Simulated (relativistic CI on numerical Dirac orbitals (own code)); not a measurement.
Computed by Dirac-Coulomb-Breit CI, separate exchange-only KLI orbitals for each configuration, a model potential for QED, unscaled Slater integrals (own radial code, finite nucleus).

The strongest absorption lines from the ground level of an ion, among the configurations computed and to levels below about 36900 eV (vacuum wavelength in nm, gf): 0.04075 (0.22), 0.05053 (0.16), 0.05133 (0.91), 0.05462 (0.29), 0.05620 (0.028), 0.18410 (0.48).

(1) Which ion is it?
A. Fm XCV
B. Hs CIII
C. Fm XCIII
D. Fm XCVII

## Answers

(1) A. Fm XCV has 6 electrons and the ground level 2s²2p² ³P0; the strongest line goes to 2s²2p3d ³D°1. The pattern of lines fixes the number of electrons, and along that sequence the line energies rise steadily with the charge (about as its square where n changes within one kind of shell, about linearly where n is kept but much faster in heavy ions where fine structure, which grows about as Z⁴, sets the gap, and irregularly where shells cross), which fixes Z. Configurations outside the model, such as inner-shell arrays, can give stronger lines. At this charge energies of transitions that change n are usually good to better than 1 %, and those within a shell (Δn = 0) to a few per cent.

LS names give the leading component of a level, which can be under half, so a name can repeat, a term be missing and a line seem to break the LS rules.

Time and hardware: the run behind this took 0.71 s of wall time on one thread (processor not recorded).
